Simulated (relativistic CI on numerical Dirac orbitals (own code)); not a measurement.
# What each ingredient does to the levels of Sg C

Base calculation: Dirac-Coulomb-Breit CI, separate exchange-only KLI orbitals for each configuration, QED by a radiative potential, unscaled Slater integrals.

Configuration list (outside the closed core 1s2): 2s²2p³, 2s2p⁴, 2p⁵, 2s²2p²3s, 2s²2p²3p, 2s²2p²3d, 2p⁴3s, 2p⁴3p, 2s2p³3s, 2p⁴3d, 2s2p³3p, 2s²2p²4s, 2s2p³3d, 2s²2p²4p, 2s²2p²4d, 2s²2p²4f, 2s²2p3s², 2s²2p3s3p, 2s²2p3s3d, 2s²2p²5s, 2s²2p3p², 2s²2p²5p, 2s²2p²5d, 2s²2p²5f, 2s²2p²5g, 2s²2p3p3d, 2s2p²3s², 2s²2p3d², 2s2p³4s, 2s2p³4p, 2s2p²3s3p, 2s2p³4d, 2s2p³4f, 2s2p²3s3d, 2s2p²3p², 2s2p²3p3d. Levels of other configurations are missing.

Variants: (1) only the first 3 configurations. Shifts of the energy above 2s²2p³ ²P°3/2, in eV, for the lowest level and the first level of each name with at least 55 % of one term (blank where a level changes its place among those of its configuration and J or its character, or is not in the variant):

| Level | Base | Δ(1) |
| --- | --- | --- |
| 2s²2p³ ²P°3/2 | 0.0 | 0.0 |
| 2s²2p³ ⁴S°3/2 | 8203.5 | -2.6 |
| 2s²2p³ ²D°5/2 | 8218.6 | -2.6 |
| 2s²2p³ ²P°1/2 | 8321.8 | -2.6 |
| 2s2p⁴ ⁴P5/2 | 8827.5 | -2.0 |
| 2s2p⁴ ²S1/2 | 9013.0 | -1.4 |
| 2s2p⁴ ⁴P3/2 | 17100.8 | -3.7 |
| 2s2p⁴ ²D5/2 | 17140.0 | -3.5 |
| 2s2p⁴ ²D3/2 | 17276.3 | -3.0 |
| 2s2p⁴ ²P1/2 | 17277.6 | -3.1 |
| 2p⁵ ²P°3/2 | 17967.4 | -2.1 |
| 2s²2p²3s ⁴P3/2 | 25624.7 |  |
| 2s²2p²3s ²D5/2 | 25637.3 |  |
| 2s²2p²3s ²P1/2 | 25641.3 |  |
| 2s²2p²3s ²D3/2 | 25651.8 |  |
| 2p⁵ ²P°1/2 | 26247.6 | -2.8 |
| 2s²2p²3p ²F°7/2 | 28239.9 |  |
| 2s²2p²3p ²D°5/2 | 28291.0 |  |
| 2s²2p²3d ²G7/2 | 28401.1 |  |
| 2s²2p²3d ⁴D1/2 | 28405.9 |  |

At this charge energies of transitions that change n are usually good to better than 1 %, and those within a shell (Δn = 0) to a few per cent.

Ionisation energy from the two ground configurations alone: base 36046.4 eV. The NIST ASD value (theoretical) is 36100 eV.

LS names give the leading component of a level, which can be under half, so a name can repeat, a term be missing and a line seem to break the LS rules.

Of two timed runs behind this, the shorter took 0.1 s of wall time and the longer 4 s, on one thread (processor not recorded).
